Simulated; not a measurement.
Reactions of CH$_{7}$ClGeSi (`[CH3][GeH]([SiH3])[Cl]`).

Computed with an electronic-structure code on PBE0-D4/def2-TZVP structures; ΔE is electronic, products minus reactants. CCSD(T)/CBS adds triple-zeta CCSD(T) − MP2 to the extrapolated MP2 energy (def2 sets, frozen cores). This one scheme is used for every species, atoms too. No spin–orbit coupling; open shells (•) take unrestricted orbitals. Spin–orbit coupling would lower the free atoms: a little for Cl. Bonds to Br, Ga, Ge, Sc are less sure, by a few kJ/mol each and by 10 to 20 or more in all where they break to atoms, as the def2 sets lack core-valence functions. Scalar relativity is left out up to krypton. One conformer a species, not always the lowest.

| reaction | MP2/CBS(def2) (kJ/mol) |
| --- | --- |
| `[CH3][GeH]([SiH3])[Cl]` + H₂ → `[CH3][GeH2][Cl]` + SiH₄ | 1 |
| `[CH3][GeH]([SiH3])[Cl]` + CH₃SH → `C[S][GeH]([CH3])[Cl]` + SiH₄ | -41 |
| `[CH3][GeH]([SiH3])[Cl]` → `[CH3][Ge][Cl]` + SiH₄ | 130 |
| `[CH3][GeH]([SiH3])[Cl]` → Cl• + `[CH3][GeH][SiH3]`• | 443 |
| `[CH3][GeH]([SiH3])[Cl]` → `[CH3][GeH2][Cl]` + `[SiH2]` | 271 |
| `[CH3][GeH]([SiH3])[Cl]` + H₂ → `[SiH3][GeH2][Cl]` + CH₄ | -21 |
| `[CH3][GeH]([SiH3])[Cl]` + `[OH][Ga]([Br])[Br]` → `[SiH3][O][Ga]([Br])[Br]` + `[CH3][GeH2][Cl]` | -85 |
| `[CH3][GeH]([SiH3])[Cl]` + H₂S → `[CH3][GeH]([SH])[Cl]` + SiH₄ | -44 |
| `[CH3][GeH]([SiH3])[Cl]` + PH₃ → `[CH3][GeH]([SiH3])[PH2]` + HCl | 49 |
| `[CH3][GeH]([SiH3])[Cl]` + `[OH][Sc]([F])[Cl]` → `[F][Sc]([Cl])[O][SiH3]` + `[CH3][GeH2][Cl]` | -96 |

Task: Give the CCSD(T)/CBS values in the same order. (Best estimate.)

Result: the program gave: -3, -34, 121, 422, 253, -27, -81, -37, 49, -93 kJ/mol.

Largest T1 diagnostic: 0.016, for `[OH][Sc]([F])[Cl]`.

Wall times of runs on species here (2 to 13 atoms): PBE0-D4/def2-TZVP relaxation (20 runs), 0.15 to 52 s each on 2 to 4 threads, plus one NVIDIA H100 GPU for 4 of the runs; PBE0-D4/def2-TZVP vibrational analysis (19 runs), 0.15 s to 3.4 min each on 2 to 4 threads, plus one NVIDIA H100 GPU for 4 of the runs. They ran on various AMD EPYC, Arm Neoverse and Intel Xeon processors (where recorded). Some hosts and some GPUs were shared with other jobs. The program was a development build.
